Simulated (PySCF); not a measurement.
SMILES N#C[SiH2][SiH2]C#N (B3LYP/def2-SVP optimised geometry):

```
10

N      2.010    -2.907     0.001
C      1.718    -1.783     0.000
Si     1.181     0.000     0.000
Si    -1.181     0.000     0.000
C     -1.718     1.783     0.000
N     -2.010     2.907     0.000
H      1.725     0.642     1.225
H      1.724     0.641    -1.226
H     -1.724    -0.641    -1.226
H     -1.725    -0.642     1.225
```

Level of theory: B3LYP/def2-TZVP (PySCF).

**Question.** What are the frontier orbital energies and the dipole moment?

**Answer.** HOMO-2 -9.89 eV, HOMO-1 -9.86 eV, HOMO -9.05 eV, LUMO -1.83 eV, LUMO+1 -1.49 eV; dipole moment 0.00 D.

On the same geometry PBE/def2-TZVP (PySCF) gives HOMO-2 -8.81 eV, HOMO-1 -8.78 eV, HOMO -8.09 eV, LUMO -2.57 eV, LUMO+1 -2.21 eV; dipole moment 0.00 D.

Meta-Löwdin charges at B3LYP/def2-TZVP: N1 -0.16, C2 -0.15, Si3 0.42, Si4 0.42, C5 -0.15, N6 -0.16, H7 -0.06, H8 -0.06, H9 -0.06, H10 -0.06.
